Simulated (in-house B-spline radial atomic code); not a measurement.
Ionisation energies along the 75-electron series, configuration [Xe] 4f14 5d7, as differences of self-consistent energies. Dirac energy differences include first-order Breit, QED and recoil terms. NIST's values go from ground level to ground level; the uncertainty of those that are theory runs from under 0.1 % in few-electron ions to several per cent in heavy many-electron ones. Computed with a radial B-spline atomic code at the basis-set limit: Dirac-Hartree-Fock, average of the configuration, finite nuclei.

For ions that NIST doesn't list, the configuration is carried over from the isoelectronic series.

```
  ion  configuration after  ionisation energy (eV)  IE/(q+1)² (eV)  Breit and QED recoil part (eV)  tabulated value (eV)    tabulated kind  computed minus tabulated (eV)
Rf29+        [Xe] 4f14 5d6                   908.5          1.0095                        -0.52503                   899  tabulated theory                            9.5
Db30+        [Xe] 4f14 5d6                   957.9          0.9968                        -0.56762                   948  tabulated theory                            9.9
Sg31+        [Xe] 4f14 5d6                  1008.5         0.98485                        -0.61216                   998  tabulated theory                           10.5
Bh32+        [Xe] 4f14 5d6                  1060.2         0.97357                         -0.6587                  1049  tabulated theory                           11.2
Hs33+        [Xe] 4f14 5d6                  1113.1         0.96289                        -0.70728                  1101  tabulated theory                           12.1
Mt34+        [Xe] 4f14 5d6                  1167.2         0.95278                        -0.75797                  1154  tabulated theory                           13.2
Ds35+        [Xe] 4f14 5d6                  1222.4         0.94318                        -0.81077                  1208  tabulated theory                           14.4
Rg36+        [Xe] 4f14 5d6                  1278.7         0.93405                         -0.8657                     -                 -                              -
Cn37+        [Xe] 4f14 5d6                  1336.2         0.92537                        -0.92282                     -                 -                              -
Fl39+        [Xe] 4f14 5d6                  1454.8         0.90922                         -1.0437                     -                 -                              -
Mc40+        [Xe] 4f14 5d6                  1515.7         0.90169                         -1.1075                     -                 -                              -
Lv41+        [Xe] 4f14 5d6                  1577.9          0.8945                         -1.1737                     -                 -                              -
Ts42+        [Xe] 4f14 5d6                  1641.2         0.88762                         -1.2422                     -                 -                              -
Og43+        [Xe] 4f14 5d6                  1705.7         0.88103                          -1.313                     -                 -                              -
```

Where a p, d or f electron is removed, the computed value is a mean over both j, so it misses the tabulated one by a part of the spin-orbit splitting; averaging over terms and missing correlation add to the gap, relatively most at low charge.

Cost: 28 timed runs behind this needed 0.76 to 2 s of wall time each (median 1.2 s), on one thread (processor not recorded).
